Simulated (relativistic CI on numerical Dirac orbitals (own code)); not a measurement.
## Ions with 26 electrons, Dy40+ to At59+

Computed by Dirac-Coulomb-Breit CI, separate exchange-only KLI orbitals for each configuration, model QED (radiative potential, 1s self-energy scaled to tabulated hydrogen-like ionisation energies), unscaled Slater integrals (own radial code, finite nucleus).

Configurations in the expansion (outside the closed core [Ne]): 3s2.3p6.3d8, 3s2.3p5.3d9, 3s.3p6.3d9, 3s2.3p6.3d7.4s, 3s2.3p6.3d7.4p, 3s2.3p6.3d6.4s2, 3s2.3p6.3d5.4s2.4p. Double excitations out of closed p, d and f shells are left out; levels of such configurations are missing from the list, as are those of other unlisted configurations, and high levels can miss mixing partners.

Energies above each ion's lowest level, in eV. Levels are followed by their leading LS label, which can pass from one level to another where the coupling changes.

| Ion | 3s2.3p6.3d8 3F_4 | 3s2.3p6.3d8 1D_2 | 3s2.3p6.3d8 3P_0 | 3s2.3p6.3d8 3F_3 | 3s2.3p6.3d8 3P_2 |
| --- | --- | --- | --- | --- | --- |
| Dy40+ | 0 | 8.1768 | 25.13 | 36.507 | 44.778 |
| Ho41+ | 0 | 8.3403 | 25.783 | 39.434 | 47.901 |
| Er42+ | 0 | 8.5044 | 26.434 | 42.534 | 51.195 |
| Tm43+ | 0 | 8.6694 | 27.083 | 45.813 | 54.669 |
| Yb44+ | 0 | 8.8353 | 27.732 | 49.279 | 58.329 |
| Lu45+ | 0 | 9.0022 | 28.381 | 52.937 | 62.181 |
| Hf46+ | 0 | 9.1701 | 29.029 | 56.797 | 66.234 |
| Ta47+ | 0 | 9.3392 | 29.676 | 60.864 | 70.494 |
| W48+ | 0 | 9.5095 | 30.324 | 65.146 | 74.969 |
| Re49+ | 0 | 9.6811 | 30.973 | 69.651 | 79.667 |
| Os50+ | 0 | 9.854 | 31.621 | 74.386 | 84.595 |
| Ir51+ | 0 | 10.028 | 32.271 | 79.359 | 89.761 |
| Pt52+ | 0 | 10.204 | 32.921 | 84.579 | 95.173 |
| Au53+ | 0 | 10.381 | 216.19 | 90.053 | 100.84 |
| Hg54+ | 0 | 10.559 | 228.24 | 95.79 | 106.77 |
| Tl55+ | ? | ? | ? | ? | ? |
| Pb56+ | 0 | 10.921 | 253.99 | 108.09 | 119.45 |
| Bi57+ | 0 | 11.104 | 267.73 | 114.66 | 126.22 |
| At59+ | 0 | 11.475 | 297.02 | 128.72 | 140.66 |

Question: Fill in the row of Tl55+.

Answer: 3s2.3p6.3d8 3F_4 0, 3s2.3p6.3d8 1D_2 10.74, 3s2.3p6.3d8 3P_0 240.83, 3s2.3p6.3d8 3F_3 101.8, 3s2.3p6.3d8 3P_2 112.97 (eV).

The lowest level keeps the configuration 3s2.3p6.3d8 and J = 4 throughout.

Time and hardware: 19 timed runs behind this took 0.29 to 0.31 s of wall time each (median 0.29 s), on one thread of Intel Xeon Platinum 8488C (Sapphire Rapids). The hosts were shared with other jobs.
